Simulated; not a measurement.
All-electron atom: neutral roentgenium in [Rn] 5f14 6d10 7d1 (a chosen configuration; the ground configuration is not known).

All-electron calculation, Dirac Kohn-Sham, PBE, spin-unpolarised, spherical densities, finite nucleus; open shells fill j = l - 1/2 first; Fermi nuclear charge, rms radius 6.05 fm (estimated from 0.836 A^(1/3) + 0.57 fm). Program: a radial shooting solver on a logarithmic mesh with Libxc functionals.

Energy parts (hartree):
total: -46196.9980
kinetic: 65256.0828
electron-nucleus: -127288.6589
Hartree: 16525.7452
exchange-correlation: -690.1672

Orbitals (lengths in bohr, moments of r in powers of bohr; r(max) is where P^2 peaks):
orbital  occ.  eigenvalue (hartree)   <1/r>    r(max)       <r>      <r^2>
1s1/2       2             -6861.754   181.6  0.005412  0.009997  0.0001456
2s1/2       2             -1387.673   48.51   0.03526   0.04099   0.002070
2p1/2       2             -1352.372   49.16   0.02312   0.03187   0.001336
2p3/2       4             -973.8938   28.44   0.03495   0.04508   0.002484
3s1/2       2             -370.6268   17.03    0.1014    0.1085    0.01367
3p1/2       2             -353.1480   17.09   0.09223    0.1003    0.01193
3p3/2       4             -261.8752   11.58    0.1152    0.1239    0.01790
3d3/2       4             -234.2084   11.48   0.08712    0.1056    0.01311
3d5/2       6             -218.4259   10.64   0.09276    0.1120    0.01463
4s1/2       2             -105.1476   7.246    0.2246    0.2330    0.06154
4p1/2       2             -96.57467   7.176    0.2188    0.2284    0.05968
4p3/2       4             -70.68464   5.303    0.2609    0.2715    0.08383
4d3/2       4             -57.27524   5.135    0.2469    0.2630    0.07971
4d5/2       6             -53.05092   4.837    0.2577    0.2745    0.08661
4f5/2       6             -35.44228   4.622    0.2110    0.2540    0.07446
4f7/2       8             -34.20487   4.510    0.2156    0.2593    0.07750
5s1/2       2             -26.92556   3.340    0.4483    0.4622     0.2392
5p1/2       2             -23.10994   3.240    0.4525    0.4700     0.2484
5p3/2       4             -15.76933   2.514    0.5320    0.5552     0.3460
5d3/2       4             -10.19369   2.309    0.5508    0.5888     0.3929
5d5/2       6              -9.14837   2.186    0.5734    0.6146     0.4280
6s1/2       2              -4.79484   1.470    0.8944    0.9547      1.016
6p1/2       2              -3.44826   1.355    0.9412     1.023      1.173
5f5/2       6              -2.61829   1.801    0.6211    0.7234     0.6103
5f7/2       8              -2.40433   1.753    0.6338    0.7412     0.6413
6p3/2       4              -1.98312   1.037     1.140     1.266      1.799
6d3/2       4              -0.50683  0.7557     1.394     1.719      3.435
7s1/2       0              -0.49066  0.5211     2.121     2.457      6.810
6d5/2       6              -0.40245  0.6938     1.486     1.866      4.070
7p1/2       0              -0.23955  0.4113     2.531     3.087      10.95
7p3/2       0              -0.13392  0.2953     3.393     4.244      20.93
7d3/2       1              -0.02644  0.1142     9.325     10.33      120.7
7d5/2       0              -0.02548  0.1109     9.580     10.60      126.6

The highest occupied level is 7d3/2 at -0.719 eV. The configuration is held as typed, so some empty levels lie below it. The electron density at the nucleus is 3.198e+07 e/bohr^3. The density falls to 0.001 e/bohr^3 at r = 4.08 bohr. Summed over all electrons, <r^2> = 188.5 bohr^2, which gives a Langevin (diamagnetic) susceptibility term of -149 x 10^-6 cm^3/mol.

Timing: the run behind this needed 0.33 s of wall time on one thread (processor not recorded).
